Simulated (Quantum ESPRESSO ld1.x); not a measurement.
Species: Np LXVIII. Configuration: [Ar] 3d8.

Calculated with ld1.x of Quantum ESPRESSO 7.5: Dirac Kohn-Sham, LDA (Slater exchange, Perdew-Zunger correlation), spin-unpolarised, spherical densities, point nucleus; open shells are shared between the two j in proportion to 2j + 1.

Energy parts (eV):
part                    energy
total                  -666360
kinetic                 844267
electron-nucleus      -1593638
Hartree                  91033
exchange-correlation     -8022

Orbitals (lengths in bohr, moments of r in powers of bohr; r(90%) holds 90 % of the orbital's charge):
orbital	occ.	eigenvalue (eV)	<r^2>	r(90%)	<r^4>
1s1/2	2	-123550	0.0002535	0.0249	1.845e-07
2s1/2	2	-26867.2	0.003704	0.0877	0.00002450
2p1/2	2	-26110.7	0.002545	0.0759	0.00001395
2p3/2	4	-22040.4	0.003689	0.0894	0.00002663
3s1/2	2	-9883.46	0.02280	0.207	0.0007792
3p1/2	2	-9561.58	0.02032	0.199	0.0006491
3p3/2	4	-8554.15	0.02558	0.221	0.001004
3d3/2	3.2	-8081.90	0.01884	0.196	0.0006042
3d5/2	4.8	-7872.34	0.02020	0.202	0.0006836
4s1/2	0	-5015.37	0.08462	0.388	0.009928
4p1/2	0	-4875.17	0.08143	0.383	0.009361
4p3/2	0	-4504.63	0.09578	0.414	0.01284

The highest occupied level is 3d5/2 at -7872.3 eV. The density falls to 0.001 e/bohr^3 at r = 0.50 bohr.

Timing: the run behind this took 0.84 s of wall time on one thread (processor not recorded).
